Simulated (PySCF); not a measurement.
Intended: thioethanol (C2H6S), singlet, at a GFN2-xTB geometry, PySCF with MP2/6-31G.

Here is a job for PySCF.
```python
from pyscf import gto, scf, mp

mol = gto.Mole()
mol.atom = '''
    C     1.520616    0.691102   -0.005370
    C     0.011604    0.831165    0.003177
    S    -0.761806   -0.837889    0.000775
    H    -2.020391   -0.404145    0.009138
    H    -0.330410    1.349655    0.898847
    H    -0.339868    1.356605   -0.884748
    H     1.984528    1.675249   -0.003995
    H     1.855539    0.144186    0.873179
    H     1.846181    0.151063   -0.891656
'''
mol.basis = '6-31g'
mol.charge = 0
mol.spin = 2
mol.verbose = 4
mol.build()

mf = scf.UHF(mol)
mf.kernel()

pt = mp.MP2(mf)
pt.kernel()
print('E(MP2) = %.10f' % pt.e_tot)
mf.analyze()
```

It wrote (shortened):

```
PySCF version 2.14.0

[INPUT] verbose = 4
[INPUT] num. atoms = 9
[INPUT] num. electrons = 34
[INPUT] charge = 0
[INPUT] spin (= nelec alpha-beta = 2S) = 2
[INPUT] symmetry False subgroup None
[INPUT] Mole.unit = angstrom
[INPUT] Symbol           X                Y                Z      unit          X                Y                Z       unit  Magmom
[...]
nuclear repulsion = 107.456703159374
number of shells = 29
number of NR pGTOs = 114
number of NR cGTOs = 43
basis = 6-31g
ecp = {}

******** <class 'pyscf.scf.uhf.UHF'> ********
method = UHF
initial guess = minao
damping factor = 0
level_shift factor = 0
DIIS = <class 'pyscf.scf.diis.CDIIS'>
diis_start_cycle = 1
diis_space = 8
diis_damp = 0
SCF conv_tol = 1e-09
SCF conv_tol_grad = None
SCF max_cycles = 50
direct_scf = True
direct_scf_tol = 1e-13
number electrons alpha = 18  beta = 16
Set gradient conv threshold to 3.16228e-05
init E= -476.952265322382

cycle= 1 E= -476.396077107756  delta_E= 0.556  |g|= 0.196  |ddm|= 4.73
cycle= 2 E= -476.441636699138  delta_E= -0.0456  |g|= 0.0819  |ddm|= 0.94
cycle= 3 E= -476.449798053114  delta_E= -0.00816  |g|= 0.035  |ddm|= 0.382
cycle= 4 E= -476.452414457386  delta_E= -0.00262  |g|= 0.0144  |ddm|= 0.326
cycle= 5 E= -476.453117751574  delta_E= -0.000703  |g|= 0.00567  |ddm|= 0.253
cycle= 6 E= -476.453226499817  delta_E= -0.000109  |g|= 0.0027  |ddm|= 0.124
cycle= 7 E= -476.453247818403  delta_E= -2.13e-05  |g|= 0.00135  |ddm|= 0.0507
cycle= 8 E= -476.45325334098  delta_E= -5.52e-06  |g|= 0.000471  |ddm|= 0.0281
cycle= 9 E= -476.45325404271  delta_E= -7.02e-07  |g|= 0.000207  |ddm|= 0.00727
cycle= 10 E= -476.453254280063  delta_E= -2.37e-07  |g|= 0.00016  |ddm|= 0.00429
cycle= 11 E= -476.453254486289  delta_E= -2.06e-07  |g|= 0.00014  |ddm|= 0.0048
cycle= 12 E= -476.453254791396  delta_E= -3.05e-07  |g|= 0.000124  |ddm|= 0.00826
cycle= 13 E= -476.453255325536  delta_E= -5.34e-07  |g|= 9.01e-05  |ddm|= 0.0184
cycle= 14 E= -476.453255782825  delta_E= -4.57e-07  |g|= 4.86e-05  |ddm|= 0.0275
cycle= 15 E= -476.45325586761  delta_E= -8.48e-08  |g|= 2e-05  |ddm|= 0.0154
cycle= 16 E= -476.453255869998  delta_E= -2.39e-09  |g|= 8.11e-06  |ddm|= 0.00154
cycle= 17 E= -476.45325587043  delta_E= -4.32e-10  |g|= 2.98e-06  |ddm|= 0.000963
Extra cycle  E= -476.453255870447  delta_E= -1.67e-11  |g|= 1.86e-06  |ddm|= 2.15e-05
converged SCF energy = -476.453255870447  <S^2> = 2.0135007  2S+1 = 3.008987

******** <class 'pyscf.mp.ump2.UMP2'> ********
[...]
E(UMP2) = -476.689632396071  E_corr = -0.236376525624031
E(SCS-UMP2) = -476.694173522487  E_corr = -0.240917652040499
E(MP2) = -476.6896323961
Total Energy =                        -476.453255870446810
[...]
spin_pop of  0 C 2pz      -0.00257
spin_pop of  0 C 3px       0.00207
spin_pop of  0 C 3py       0.00072
spin_pop of  0 C 3pz      -0.00002
spin_pop of  1 C 1s       -0.00000
spin_pop of  1 C 2s        0.11710
spin_pop of  1 C 3s        0.00540
spin_pop of  1 C 2px       0.06870
spin_pop of  1 C 2py       0.18264
spin_pop of  1 C 2pz       0.01697
spin_pop of  1 C 3px       0.00165
spin_pop of  1 C 3py       0.01146
spin_pop of  1 C 3pz       0.00031
spin_pop of  2 S 1s       -0.00000
spin_pop of  2 S 2s       -0.00000
spin_pop of  2 S 3s        0.03324
spin_pop of  2 S 4s        0.00219
spin_pop of  2 S 2px       0.00001
spin_pop of  2 S 2py      -0.00000
spin_pop of  2 S 2pz       0.00006
spin_pop of  2 S 3px       0.29795
spin_pop of  2 S 3py       0.02591
spin_pop of  2 S 3pz       0.96882
spin_pop of  2 S 4px       0.03728
spin_pop of  2 S 4py       0.02302
spin_pop of  2 S 4pz       0.00107
spin_pop of  3 H 1s        0.15652
spin_pop of  3 H 2s        0.02085
spin_pop of  4 H 1s        0.01176
spin_pop of  4 H 2s        0.00423
spin_pop of  5 H 1s        0.01176
spin_pop of  5 H 2s        0.00423
spin_pop of  6 H 1s       -0.00265
spin_pop of  6 H 2s        0.00010
spin_pop of  7 H 1s        0.00563
spin_pop of  7 H 2s        0.00104
spin_pop of  8 H 1s        0.00563
spin_pop of  8 H 2s        0.00104
 ** Mulliken Spin Density (per atom)  **
spin density of  0 C =     -0.01393
spin density of  1 C =      0.40424
spin density of  2 S =      1.38954
spin density of  3 H =      0.17737
spin density of  4 H =      0.01599
spin density of  5 H =      0.01599
spin density of  6 H =     -0.00256
spin density of  7 H =      0.00668
spin density of  8 H =      0.00668
 ** Mulliken pop alpha/beta on meta-lowdin orthogonal AOs **
 ** Mulliken pop       alpha | beta **
In total            18.00000 | 16.00000
 ** Mulliken atomic charges   ( Nelec_alpha | Nelec_beta ) **
charge of  0C =     -0.29267  (     3.13937      3.15330 )
charge of  1C =     -0.38307  (     3.39365      2.98942 )
charge of  2S =      0.23309  (     8.57822      7.18868 )
charge of  3H =     -0.04413  (     0.61075      0.43338 )
charge of  4H =      0.09271  (     0.46164      0.44565 )
charge of  5H =      0.09271  (     0.46164      0.44565 )
charge of  6H =      0.10738  (     0.44503      0.44759 )
charge of  7H =      0.09699  (     0.45485      0.44817 )
charge of  8H =      0.09699  (     0.45485      0.44817 )
Dipole moment(X, Y, Z, Debye): -0.32599,  1.18175,  0.00633
```

**Question.** Why isn't this the intended calculation, and what should change?

**Answer.** The spin was typed as 2, another state of the same parity. The run ends without an error, but with the wrong result: -476.68963 Eh against -476.91046 Eh for the correct input (138.6 kcal/mol). Signs: electrons (alpha, beta) 18, 16 in place of 17, 17; <S^2> 2.01 in place of 0.00; MP2 correlation energy -0.2364 Eh in place of -0.2449 Eh. Mend: spin=0.
```diff
 mol.charge = 0
-mol.spin = 2
+mol.spin = 0
 mol.build()
-mf = scf.UHF(mol)
+mf = scf.RHF(mol)
 mf.kernel()
```
